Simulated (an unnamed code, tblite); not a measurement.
Removing and adding an electron: cis-Ni(NH3)2(tfac)2 (C10H14F6N2NiO4). Total charge 0; triplet. Geometry: PBE-D4/def2-SVP. The unnamed code, gas phase; energy differences of separate SCF runs; the oxidised species was run as a quartet alone; the reduced species was run as a doublet alone.

```
atom   x (Å)   y (Å)   z (Å)
 Ni1  -0.826   0.399  -0.829
  N2  -1.130  -0.171  -2.820
  H3  -1.937  -0.807  -2.870
  H4  -0.297  -0.727  -3.055
  H5  -1.232   0.550  -3.546
  N6  -2.281   1.908  -0.692
  H7  -3.199   1.832  -1.149
  H8  -1.820   2.766  -1.027
  H9  -2.448   2.037   0.315
 O10   0.724  -0.930  -0.778
 C11   1.915  -0.563  -0.525
 C12   2.846  -1.627   0.016
 C13   2.418   0.763  -0.676
 C14   1.650   1.858  -1.095
 C15   2.349   3.221  -1.266
 F16   2.255   3.634  -2.554
 F17   3.662   3.203  -0.942
 F18   1.750   4.158  -0.497
 O19   0.410   1.906  -1.377
 H20   2.551  -2.621  -0.370
 H21   2.728  -1.646   1.121
 H22   3.910  -1.424  -0.209
 H23   3.475   0.941  -0.448
 O24  -2.116  -1.098  -0.360
 C25  -2.046  -1.757   0.726
 C26  -2.793  -3.075   0.759
 C27  -1.304  -1.369   1.878
 C28  -0.560  -0.183   1.979
 C29   0.285   0.036   3.252
 F30   1.603  -0.101   2.948
 F31   0.008  -0.844   4.243
 F32   0.109   1.277   3.745
 O33  -0.433   0.759   1.136
 H34  -2.184  -3.847   0.241
 H35  -3.744  -2.982   0.199
 H36  -2.994  -3.430   1.787
 H37  -1.302  -2.046   2.741
```

The xTB rows come from tblite. Single mean-field runs in def2-TZVP are fitted with def2-universal-jkfit.

| level | −HOMO (eV) | vertical IE (eV) | −LUMO (eV) | vertical EA (eV) | HOMO–LUMO gap (eV) | IE − EA (eV) | remarks |
| --- | --- | --- | --- | --- | --- | --- | --- |
| GFN1-xTB | – | 13.45 | – | 7.23 | – | 6.22 | – |
| GFN2-xTB | – | 12.48 | – | 6.58 | – | 5.90 | – |
| LDA (SPW92)/def2-TZVP | 4.72 | 7.23 | 3.10 | – | 1.62 | – | lower spin may lie lower (+1 quartet) |
| PBE-D4/def2-TZVP | 4.67 | 7.09 | 2.63 | – | 2.04 | – | – |
| revPBE-D4/def2-TZVP | 4.59 | 7.07 | 2.50 | – | 2.09 | – | – |
| r2SCAN-D4/def2-TZVP | 5.17 | 7.38 | 2.29 | – | 2.87 | – | – |
| PBE0-D4/def2-TZVP | 6.36 | 7.80 | 1.50 | – | 4.86 | – | – |

Relaxing the oxidised species (PBE-D4/def2-SVP) changes its energy by -0.11 eV at PBE-D4/def2-TZVP, so the adiabatic ionisation energy to this nearest minimum is 6.98 eV. At PBE0-D4/def2-TZVP it is 7.61 eV.  Run but left out: HF/def2-TZVP (charge +1 quartet: ⟨S²⟩ 4.10, where a pure state has 3.75); HF/def2-TZVP, LDA (SPW92)/def2-TZVP, PBE-D4/def2-TZVP, revPBE-D4/def2-TZVP, r2SCAN-D4/def2-TZVP, PBE0-D4/def2-TZVP (charge -1 doublet: ⟨S²⟩ 1.28 to 1.92, where a pure state has 0.75).   HOMO and LUMO are the levels of the spin that leaves or enters (xTB has no such levels and no spin-polarisation term). Other spin states of the ions may lie lower, which would lower the ionisation energy or raise the affinity. Raw xTB energy differences between charge states are shifted by several eV; the methods need an empirical correction for them.

Run times (inputs of 37 atoms), on AMD EPYC 7R13. For example: revPBE-D4/def2-TZVP single point in the unnamed code (2 runs), 7.5 to 10 s each on one NVIDIA H100 GPU, with 2 threads; PBE-D4/def2-TZVP single point in the unnamed code (3 runs), 7.5 to 17 s each on one NVIDIA H100 GPU, with 2 threads; r2SCAN-D4/def2-TZVP single point in the unnamed code (2 runs), 13 s each on one NVIDIA H100 GPU, with 2 threads; PBE0-D4/def2-TZVP single point in the unnamed code (2 runs), 12 to 15 s each on one NVIDIA H100 GPU, with 2 threads. The hosts and some GPUs were shared with other jobs. The unnamed code was a development build.
